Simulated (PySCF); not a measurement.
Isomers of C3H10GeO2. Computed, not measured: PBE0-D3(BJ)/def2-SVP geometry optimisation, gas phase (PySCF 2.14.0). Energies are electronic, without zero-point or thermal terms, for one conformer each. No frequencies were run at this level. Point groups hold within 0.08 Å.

Task: Order them by energy at this level, lowest first, and give relative energies in kcal/mol.
A. `[CH3:1][CH2:2][O:3][CH2:4][O:5][GeH3:6]` with C1–C2–O3–C4 73°, C2–O3–C4–O5 152°, O3–C4–O5–Ge6 -35°
B. `[CH3:1][CH2:2][O:3][GeH2:4][O:5][CH3:6]` with C1–C2–O3–Ge4 82°, C2–O3–Ge4–O5 138°, O3–Ge4–O5–C6 -55°

Result: B (0.0), A (13.6).

```
         SMILES       E (Eh)  E rel (kcal/mol)  dipole (D)  point group       A, B, C (MHz)
CC[O][GeH2][O]C  -2346.77802               0.0        1.99           C1    5111, 1316, 1116
  CCOC[O][GeH3]  -2346.75638              13.6        2.11           C1  6781, 961.9, 876.8
```

Task: How do the relative energies change in single points at PBE0/pcSseg-1 (no added dispersion term) on the same geometries?

Result: 
```
         SMILES  PBE0-D3(BJ)/def2-SVP (kcal/mol)  PBE0/pcSseg-1 (kcal/mol)  shift
CC[O][GeH2][O]C                              0.0                       0.0    0.0
  CCOC[O][GeH3]                             13.6                      14.7   +1.1
```

Each column counts from its own lowest isomer. The order is unchanged; the largest shift is 1.1 kcal/mol.

Wall times with 16 atoms in the input: PBE0/pcSseg-1 NMR shielding (2 runs), 20 to 55 s each; PBE0-D3(BJ)/def2-SVP geometry optimisation (2 runs), 1.8 to 4.9 min each. They ran on one thread of Intel Xeon at 2.5 GHz (where recorded). This isn't a like-for-like benchmark. Some hosts were shared with other jobs, which can slow a run.
